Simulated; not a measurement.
Rn63+, configuration [Ar] 3d5. Calculated with a radial shooting solver on a logarithmic mesh with Libxc functionals: scalar-relativistic Kohn-Sham, PBE, spin-polarised, spherical densities, finite nucleus; open shells are filled with parallel spins first (spin-orbit coupling, left out, can overturn this in heavy ions); Fermi nuclear charge, rms radius 5.6915 fm.

Unscreened Slater integrals over Kohn-Sham orbitals (hartree). They are taken over the spin-up orbitals.

integral,value
"F0(3d,3d)",6.4251
"F2(3d,3d)",3.3206
"F4(3d,3d)",2.1480
"F0(3d,3p)",5.9728
"F2(3d,3p)",2.8658
"G1(3d,3p)",3.0519
"G3(3d,3p)",2.0463
"F0(3d,3s)",5.9881
"G2(3d,3s)",2.4414
"F0(3d,2p)",8.1336
"F2(3d,2p)",2.4604
"G1(3d,2p)",2.3173
"G3(3d,2p)",1.3341
"F0(3p,3p)",5.7161
"F2(3p,3p)",2.8503
"F0(3p,3s)",5.7177
"G1(3p,3s)",3.7250
"F0(3p,2p)",7.5895
"F2(3p,2p)",1.9324
"G0(3p,2p)",0.78044
"G2(3p,2p)",0.86011
"F0(3s,3s)",5.7325
"F0(3s,2p)",7.4963
"G1(3s,2p)",0.78172
"F0(2p,2p)",15.812
"F2(2p,2p)",7.4412

Derived for the open shells (J is the average intra-shell exchange parameter used in DFT+U). 3d: Racah B = F2/49 - 5 F4/441 = 0.04341 hartree, C = 35 F4/441 = 0.1705 hartree, C/B = 3.93, F4/F2 = 0.647, J = (F2 + F4)/14 = 0.3906 hartree.

The calculation behind this took 0.12 s of wall time on one thread (processor not recorded).
